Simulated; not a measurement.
Th74+, configuration [Ne] 3s2 3p4. Calculated with a radial shooting solver on a logarithmic mesh with Libxc functionals: non-relativistic Kohn-Sham, PBE, spin-polarised, spherical densities, point nucleus; open shells are filled with parallel spins first (spin-orbit coupling, left out, can overturn this in heavy ions); relativity is left out, which matters for an element this heavy.

Normalised radial functions P(r) = r R(r), r in bohr:

```
   r/bohr * 2p up, o 3p down (the largest magnitude, 3.99, reaches the edge; | marks zero, & curves that meet)
0.0005558                             &
0.0007715                             &
 0.001063                             &
 0.001475                             &
 0.002048                             &
 0.002842                             o*
 0.003914                             |&
 0.005434                             |o*
 0.007543                             | o *
  0.01039                             |   o  *
  0.01442                             |     o    *
  0.02002                             |        o      *
  0.02779                             |          o          *
  0.03827                             |           o              *
  0.05312                             |       o                  *
  0.07375                            o|                     *
   0.1016                o            |            *
    0.141          o                  |    *
   0.1957              o              |*
   0.2717                       o     *
   0.3741                            o*
   0.5194                             &
```

2p up: eigenvalue -22262 eV, 0 radial nodes, <r> = 0.0587 bohr, 90 % of the charge inside 0.0943 bohr. 3p down: eigenvalue -9213.9 eV, 1 radial node at r = 0.0710 bohr, <r> = 0.153 bohr, 90 % of the charge inside 0.226 bohr.

Run time: the calculation behind this took 0.16 s of wall time on one thread (processor not recorded).
